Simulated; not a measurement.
The numbers below are computed, except where a source is named.
Q: The mean radii <r> (bohr) of the occupied orbitals of an atom or ion are listed with their occupations. Code: a radial shooting solver on a logarithmic mesh with Libxc functionals. Model: Dirac Kohn-Sham, exchange-only PBE, spin-unpolarised, spherical densities, finite nucleus; Fermi nuclear charge, rms radius of each element as measured or else 0.836 A^(1/3) + 0.57 fm.

| orbital | occ. | <r> |
|---|---|---|
| 1s1/2 | 2 | 0.01260 |
| 2s1/2 | 2 | 0.05193 |
| 2p1/2 | 2 | 0.04168 |
| 2p3/2 | 4 | 0.05256 |
| 3s1/2 | 2 | 0.1335 |
| 3p1/2 | 2 | 0.1248 |
| 3p3/2 | 4 | 0.1430 |
| 3d3/2 | 4 | 0.1225 |
| 3d5/2 | 6 | 0.1278 |
| 4s1/2 | 2 | 0.2647 |
| 4p1/2 | 2 | 0.2590 |

Name the element and its charge. Open shells, if any, fill j = l - 1/2 first.

A: Z = 97, berkelium, charge +65: Bk65+ in [Ar] 3d10 4s2 4p2. The 1s radius gives Z: for a bare nucleus <r> = (2 gamma + 1)/(2Z) with gamma = sqrt(1 - (Z/c)^2), 0.01244 bohr for Z = 97, and screening makes it slightly larger (0.01260 here). The occupations add up to 32, and the charge is Z minus that.

Timing: the calculation behind this took 0.08 s of wall time on one thread (processor not recorded).
